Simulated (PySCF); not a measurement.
Spectra and structures to be paired. Method: TDDFT B3LYP/def2-SVPD, vertical, gas phase, core orbitals frozen in the response in PySCF. Geometries: GFN2-xTB; one conformer of each isolated species. Triplets are in the Tamm–Dancoff approximation.

A. `CC(=O)CSC[SiH3]`
B. `FC(F)C[SiH2][C@H](F)Cl`
C. `CC(=S)OCC[SiH3]`

Lowest singlet levels (six at most, fewer where fewer were computed) with oscillator strengths:

1. 185 nm (f 0.028); 171 nm (f 0.002); 165 nm (f 0.002); 164 nm (f 0.015); 156 nm (f 0.005); 152 nm (f 0.010); T1 6.06 eV
2. 306 nm (f 0.016); 258 nm (f 0.005); 226 nm (f 0.009); 216 nm (f 0.003); 207 nm (f 0.005); 194 nm (f 0.002); T1 3.56 eV
3. 374 nm (f 0.000); 222 nm (f 0.099); 219 nm (f 0.129); 206 nm (f 0.016); 196 nm (f 0.000); 194 nm (f 0.037); T1 2.96 eV

Question: Which spectrum belongs to which structure?

Answer: 1 = B, 2 = A, 3 = C.
- A: S1 at 4.06 eV, HOMO→LUMO (85%), HOMO-1→LUMO (12%); Löwdin shares by element: HOMO sulfur 55%, carbon 17% or more, oxygen 12% (atoms not listed hold the other 16%); LUMO carbon 39% or more, oxygen 28%, sulfur 16% (atoms not listed hold the other 17%); HOMO -6.43 and LUMO -1.13 eV.
- B: S1 at 6.69 eV, HOMO→LUMO (89%); Löwdin shares by element: HOMO chlorine 50%, carbon 20% or more, silicon 11%, fluorine 9% or more; LUMO chlorine 34%, carbon 20% or more, silicon 18%, hydrogen 8% or more (atoms not listed hold the other 21%); HOMO -8.13 and LUMO -0.29 eV.
- C: S1 at 3.31 eV, HOMO→LUMO (100%); S1 has the pattern of n→π* at C=S; HOMO -6.28 and LUMO -1.58 eV.

Cost: 3 timed runs behind this (TDDFT B3LYP/def2-SVPD; inputs of 14 to 17 atoms) needed 99 s to 1.7 min of wall time each, on one thread of Arm Neoverse N1. The hosts were shared, so the times are rough.
